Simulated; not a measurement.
Values are calculated unless marked as measured or tabulated.
The gold ion Au46+, configuration [Ar] 3d10 4s2 4p3.

Code: a radial shooting solver on a logarithmic mesh with Libxc functionals. Model: Dirac Kohn-Sham, PBE, spin-unpolarised, spherical densities, finite nucleus; open shells fill j = l - 1/2 first; Fermi nuclear charge, rms radius 5.4371 fm.

Energy parts (eV):
part                       energy
total                  -478239.86
kinetic                 554888.02
electron-nucleus      -1120086.84
Hartree                  94415.19
exchange-correlation     -7456.22

Orbitals (lengths in bohr, moments of r in powers of bohr):
\begin{tabular}{lrrrrr}
orbital & occ. & eigenvalue (eV) & <1/r> & <r^4> & <r> \\ \hline
1s1/2 & 2 & -82954.14 & 95.68 & 4.251e-07 & 0.01687 \\
2s1/2 & 2 & -16536.28 & 23.55 & 0.00006148 & 0.07037 \\
2p1/2 & 2 & -15964.33 & 23.51 & 0.00003649 & 0.05790 \\
2p3/2 & 4 & -14124.07 & 19.16 & 0.00005642 & 0.06641 \\
3s1/2 & 2 & -5577.778 & 8.790 & 0.002090 & 0.1805 \\
3p1/2 & 2 & -5325.790 & 8.703 & 0.001804 & 0.1706 \\
3p3/2 & 4 & -4904.512 & 7.575 & 0.002442 & 0.1853 \\
3d3/2 & 4 & -4495.237 & 7.458 & 0.001574 & 0.1608 \\
3d5/2 & 6 & -4403.482 & 7.201 & 0.001722 & 0.1653 \\
4s1/2 & 2 & -2664.707 & 4.242 & 0.02995 & 0.3613 \\
4p1/2 & 2 & -2555.476 & 4.173 & 0.02941 & 0.3569 \\
4p3/2 & 1 & -2416.007 & 3.788 & 0.03662 & 0.3779 \\
4d3/2 & 0 & -2244.349 & 3.677 & 0.03349 & 0.3641 \\
4d5/2 & 0 & -2214.029 & 3.590 & 0.03552 & 0.3700 \\
4f5/2 & 0 & -2020.729 & 3.393 & 0.02495 & 0.3370 \\
4f7/2 & 0 & -2011.645 & 3.362 & 0.02556 & 0.3395 \\
5s1/2 & 0 & -1559.746 & 2.488 & 0.2298 & 0.6088 \\
5p1/2 & 0 & -1506.769 & 2.451 & 0.2354 & 0.6097 \\
5p3/2 & 0 & -1443.623 & 2.277 & 0.2786 & 0.6366 \\
\end{tabular}

The highest occupied level is 4p3/2 at -2416.0 eV. Summed over all electrons, <r^2> = 1.400 bohr^2, which gives a Langevin (diamagnetic) susceptibility term of -1.11 x 10^-6 cm^3/mol. For comparison, the ionisation energy in NIST's Atomic Spectra Database is 2443 eV (theoretical). In exact Kohn-Sham theory the highest level is minus the ionisation energy, but local and semilocal functionals leave it too shallow, through self-interaction and a potential that decays too fast; potentials with the right tail come closer.

Beside tabulated values, note that spin-unpolarised runs miss the spin-polarisation part of the exchange energy of open shells.

Time and hardware: the run behind this took 0.09 s on one thread (processor not recorded).
